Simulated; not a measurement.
Born–Oppenheimer molecular dynamics of BH₄NSSi (8 atoms, charge 0, multiplicity 1). It starts at the highest image of a converged band. Of that band: Neighbouring images differ by up to 1.4 eV, so the band resolves the path poorly. A vibrational analysis at the climbing image gives one clearly imaginary mode, 1334i cm⁻¹: a first-order saddle point.

Method: RKS PBE-D4/def2-SVP.

```json
{"ensemble": "NVE (velocity Verlet)", "time step": "0.5 fs", "steps asked": "200", "starting velocities drawn for": "300 K", "seed": "7737"}
```

Frames 2.5 fs apart, positions in Å, forces in eV/Å.

Velocities at 50.0 fs (Å/ps):

```
B 27.29 -19.70 1.05
N -13.81 6.63 7.61
Si -0.60 0.21 -3.05
S 0.47 -0.74 1.03
H -93.59 140.11 -55.42
H 2.71 -7.54 3.91
H 0.64 -1.54 -18.66
H -8.61 5.62 5.57
```

```xyz
8
Properties=species:S:1:pos:R:3:forces:R:3 time_fs=50.0 energy_less_start_eV=-2.308 T=3272
B -0.032 1.561 -1.925 2.30 -2.34 2.42
N 0.102 0.688 -0.935 -0.95 2.31 -2.80
Si 0.524 -0.240 0.454 -0.55 -0.66 -0.10
S -0.486 -2.234 0.647 0.77 0.77 -0.16
H 0.638 2.208 -2.733 -1.26 -0.05 0.14
H 0.294 0.672 1.592 -0.25 0.03 0.56
H 1.982 -0.532 0.406 0.17 -0.26 -0.12
H -1.681 -1.758 1.063 -0.22 0.21 0.06
8
Properties=species:S:1:pos:R:3:forces:R:3 time_fs=52.5 energy_less_start_eV=-2.329 T=3300
B 0.042 1.509 -1.918 1.25 2.01 -1.20
N 0.066 0.709 -0.921 -0.16 0.38 -0.97
Si 0.522 -0.241 0.446 -0.36 -0.61 0.06
S -0.484 -2.235 0.649 0.11 1.05 0.03
H 0.362 2.531 -2.845 -1.08 -2.48 1.98
H 0.294 0.653 1.617 -0.16 -0.10 0.31
H 1.988 -0.543 0.357 -0.03 -0.20 -0.05
H -1.702 -1.740 1.076 0.42 -0.06 -0.16
8
Properties=species:S:1:pos:R:3:forces:R:3 time_fs=55.0 energy_less_start_eV=-1.789 T=2607
B 0.123 1.467 -1.918 -0.59 4.58 -3.20
N 0.029 0.731 -0.911 0.30 -1.27 0.94
Si 0.519 -0.242 0.439 -0.27 -0.44 0.34
S -0.482 -2.234 0.652 -0.05 1.11 0.03
H 0.027 2.713 -2.847 0.35 -3.46 2.20
H 0.285 0.629 1.660 -0.02 -0.30 -0.13
H 1.991 -0.566 0.304 -0.25 -0.08 0.02
H -1.701 -1.726 1.081 0.54 -0.14 -0.20
8
Properties=species:S:1:pos:R:3:forces:R:3 time_fs=57.5 energy_less_start_eV=-1.612 T=2378
B 0.201 1.450 -1.935 -2.34 4.03 -1.87
N -0.006 0.748 -0.898 0.76 -0.89 0.27
Si 0.515 -0.244 0.432 -0.29 -0.42 0.51
S -0.480 -2.231 0.654 0.40 0.84 -0.19
H -0.288 2.694 -2.720 1.65 -3.28 1.58
H 0.274 0.587 1.696 0.09 -0.33 -0.37
H 1.980 -0.593 0.253 -0.28 0.01 0.08
H -1.672 -1.718 1.074 0.01 0.04 -0.01
8
Properties=species:S:1:pos:R:3:forces:R:3 time_fs=60.0 energy_less_start_eV=-1.697 T=2485
B 0.265 1.454 -1.960 -3.93 1.60 1.31
N -0.039 0.762 -0.885 1.71 0.26 -1.67
Si 0.511 -0.248 0.426 -0.42 -0.57 0.45
S -0.478 -2.227 0.657 0.86 0.50 -0.41
H -0.507 2.484 -2.503 2.29 -1.95 0.30
H 0.268 0.526 1.712 0.13 -0.15 -0.27
H 1.953 -0.620 0.206 -0.08 0.05 0.10
H -1.641 -1.707 1.067 -0.55 0.26 0.20
8
Properties=species:S:1:pos:R:3:forces:R:3 time_fs=62.5 energy_less_start_eV=-1.252 T=1911
B 0.309 1.467 -1.979 -2.96 -1.92 4.11
N -0.063 0.777 -0.878 2.77 0.61 -2.50
Si 0.506 -0.253 0.421 -0.61 -0.74 0.20
S -0.473 -2.221 0.658 0.51 0.46 -0.36
H -0.602 2.168 -2.272 0.31 1.24 -1.72
H 0.270 0.458 1.712 0.11 0.17 0.08
H 1.922 -0.644 0.165 0.18 0.06 0.06
H -1.640 -1.683 1.071 -0.32 0.12 0.13
8
Properties=species:S:1:pos:R:3:forces:R:3 time_fs=65.0 energy_less_start_eV=-0.428 T=855
B 0.337 1.470 -1.976 -1.00 -2.79 4.09
N -0.076 0.794 -0.881 3.31 0.14 -1.71
Si 0.500 -0.259 0.417 -0.68 -0.78 -0.02
S -0.468 -2.215 0.659 -0.26 0.61 -0.17
H -0.685 1.916 -2.137 -2.06 2.52 -2.47
H 0.278 0.399 1.717 0.10 0.41 0.33
H 1.901 -0.664 0.128 0.27 0.10 0.03
H -1.655 -1.653 1.082 0.31 -0.21 -0.08
8
Properties=species:S:1:pos:R:3:forces:R:3 time_fs=67.5 energy_less_start_eV=-0.373 T=780
B 0.357 1.459 -1.951 -3.21 -0.43 1.45
N -0.075 0.812 -0.891 2.71 -0.80 0.25
Si 0.493 -0.267 0.412 -0.46 -0.51 -0.08
S -0.464 -2.207 0.659 -0.58 0.54 -0.14
H -0.859 1.800 -2.142 0.81 0.96 -1.58
H 0.292 0.362 1.740 0.12 0.41 0.14
H 1.894 -0.678 0.093 0.12 0.16 0.08
H -1.654 -1.635 1.090 0.49 -0.33 -0.13
8
Properties=species:S:1:pos:R:3:forces:R:3 time_fs=70.0 energy_less_start_eV=-0.201 T=560
B 0.361 1.445 -1.919 -3.59 1.53 -1.89
N -0.063 0.825 -0.900 1.50 -2.37 3.10
Si 0.484 -0.276 0.407 -0.06 -0.01 0.04
S -0.460 -2.199 0.659 -0.28 0.14 -0.32
H -0.993 1.748 -2.242 2.37 0.39 -0.85
H 0.314 0.350 1.769 0.13 0.26 -0.29
H 1.895 -0.682 0.062 -0.09 0.18 0.17
H -1.627 -1.634 1.090 0.03 -0.13 0.04
8
Properties=species:S:1:pos:R:3:forces:R:3 time_fs=72.5 energy_less_start_eV=-0.290 T=676
B 0.344 1.440 -1.897 -3.41 2.62 -4.22
N -0.044 0.829 -0.896 0.74 -3.42 5.00
Si 0.475 -0.284 0.403 0.35 0.44 0.21
S -0.457 -2.190 0.659 0.14 -0.35 -0.52
H -0.991 1.721 -2.395 2.81 0.32 -0.42
H 0.343 0.354 1.783 0.09 0.13 -0.53
H 1.891 -0.676 0.042 -0.15 0.12 0.22
H -1.600 -1.641 1.093 -0.56 0.13 0.27
8
Properties=species:S:1:pos:R:3:forces:R:3 time_fs=75.0 energy_less_start_eV=-1.094 T=1711
B 0.309 1.448 -1.897 -3.65 1.58 -3.19
N -0.021 0.819 -0.872 0.98 -2.25 3.38
Si 0.467 -0.292 0.399 0.72 0.62 0.43
S -0.454 -2.182 0.658 -0.16 -0.52 -0.42
H -0.823 1.715 -2.573 2.50 0.44 -0.21
H 0.377 0.366 1.766 0.01 0.10 -0.40
H 1.878 -0.663 0.034 -0.01 -0.03 0.21
H -1.601 -1.641 1.111 -0.39 0.06 0.20
8
Properties=species:S:1:pos:R:3:forces:R:3 time_fs=77.5 energy_less_start_eV=-1.987 T=2860
B 0.253 1.464 -1.912 -2.30 -1.21 1.27
N 0.005 0.800 -0.834 1.00 0.66 -0.92
Si 0.461 -0.299 0.396 1.17 0.44 0.74
S -0.451 -2.175 0.656 -0.93 -0.50 -0.10
H -0.516 1.736 -2.770 0.67 0.88 -1.12
H 0.412 0.384 1.727 -0.08 0.15 0.03
H 1.866 -0.651 0.038 0.22 -0.21 0.17
H -1.624 -1.639 1.140 0.25 -0.21 -0.07
```

Of the whole run (100 fs, mean temperature of the second half 1929 K): The conserved energy stayed within 0.99 meV per atom of its start (net change 0.1 meV per atom), so the integration is sound. The kinetic energy rose, since the run started high on the potential surface and went downhill. It ends in pieces (BH3NSSi + H), so much of that is their flight and rotation, not heat. A run of 0.1 ps of so small a system gives no equilibrium averages. The orbitals stay closed-shell, which can raise the energy where a bond breaks towards radicals; this wasn't checked here.

Time of the run: 4.1 min on 2 threads of Intel(R) Xeon(R) Platinum 8488C (Sapphire Rapids) (shared host), peak memory 0.13 GiB.
